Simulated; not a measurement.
Species: H. Configuration: 2p1 (not the ground configuration).

All-electron calculation, Dirac Kohn-Sham, RPBE, spin-unpolarised, spherical densities, point nucleus; open shells fill j = l - 1/2 first. Program: a radial shooting solver on a logarithmic mesh with Libxc functionals.

Energy parts (eV):
part                  energy
total                 -3.301
kinetic                3.130
electron-nucleus      -6.523
Hartree                2.377
exchange-correlation  -2.284

Orbitals (lengths in bohr, moments of r in powers of bohr; <r^-3> diverges for s and p1/2):
2p1/2: occ. 1; eigenvalue (eV) -1.5645; small-component weight 3.06e-06
2p3/2: occ. 0; eigenvalue (eV) -1.5644; <r^-3> 0.03591; small-component weight 3.06e-06

The highest occupied level is 2p1/2 at -1.564 eV. Summed over all electrons, <r^2> = 32.72 bohr^2, which gives a Langevin (diamagnetic) susceptibility term of -25.9 x 10^-6 cm^3/mol. The density falls to 0.001 e/bohr^3 at r = 3.89 bohr.

Run on one thread of a shared host, so times are rough (Arm Neoverse N1): 0.05 s of CPU time, 0.05 s wall, 14 iterations on 2496 mesh points.
